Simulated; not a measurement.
Reactions of `C=C(O)BF`.

Computed with an electronic-structure code on PBE0-D4/def2-TZVP structures; ΔE is electronic, products minus reactants. CCSD(T)/CBS is the MP2 limit (def2-TZVPP, def2-QZVPP) plus CCSD(T) − MP2 in def2-TZVPP, frozen cores. This one scheme is used for every species. Functionals use def2-TZVPP. Elements past krypton have def2 core potentials. For Sn outer-core shells are correlated without core-valence functions, which leaves a few kJ/mol of doubt a bond. Each species was taken in one conformer, which may not be the lowest.

```tsv
reaction	PBE0-D4 (kJ/mol)	CCSD(T)/CBS(def2) (kJ/mol)
`C=C(O)BF` + `C#CC` → `CBF` + `C#CC(=C)O`	-1	1
`C=C(O)BF` + `C=CF` → `C=C(O)C(=C)F` + `BF`	26	27
`C=C(O)BF` + `C[N](C)[Sn][Cl]` → `C=C(O)BCl` + `C[N](C)[Sn][F]`	77	75
`C=C(O)BF` + `NC(O)O` → `NC(O)BF` + `C=C(O)O`	37	47
`C=C(O)BF` + CH₃OH → `C=C(O)CO` + `BF`	34	32
`C=C(O)BF` + `O[SiH2][SiH3]` → `FB[SiH2][SiH3]` + `C=C(O)O`	142	164
```

Largest T1 diagnostic: 0.017, for `C[N](C)[Sn][F]`.

Wall times of runs on species here: PBE0-D4/def2-TZVP vibrational analysis (14 runs), 2.1 s to 3.2 min each. They ran on 2 to 4 threads of various AMD EPYC, Arm Neoverse and Intel Xeon processors (where recorded). Some shared hosts; development build.
